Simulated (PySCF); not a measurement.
Al2(mu-NH2)2(H)4 (Al2H8N2), SMILES [NH2][AlH2].[NH2][AlH2] (of the two monomers; the molecule is their bridged dimer), neutral, multiplicity 1.

The structure is a stationary point at B3LYP-D3(BJ)/def2-SVP. The isomer is the one that the SMILES or the coordinates give; other isomers of the formula were not compared.

Calculation: CAM-B3LYP/def2-TZVP (PySCF).

Gas-phase values at a fixed geometry.

Computed frontier levels, gap, dipole moment and polarisability:
- highest occupied level: -9.41 eV
- lowest empty level: 0.56 eV
- orbital gap: 9.97 eV
- dipole moment: 0.000 e·Å
- quadrupole, principal values (traceless, Buckingham form, about the centre of nuclear charge): -15.22, -4.63, 19.84 D·Å
- mean static polarisability: 67.5 bohr³ (10.01 Å³)
- polarisability, principal values: 62.6, 65.3, 74.7 bohr³
